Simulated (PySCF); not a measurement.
Calculation: TPSSh-D3(BJ)/def2-TZVP // r2SCAN-D4/def2-SVP (PySCF 2.14.0). Gas-phase values, no solvent. 

Reference species: [W(F)6] (neutral, multiplicity 1).

The coordination number comes out as 6 and the HOMO–LUMO gap is 6.58 eV.

Changed species: [W(F)5(CH3)] (1 of 6 F replaced by CH3; the reference has 0 of 6 F replaced by CH3).

Problem. What does the change do to the coordination number and HOMO–LUMO gap?

Solution. the coordination number stays essentially unchanged; the HOMO–LUMO gap falls by 2.18 eV, to 4.40 eV.
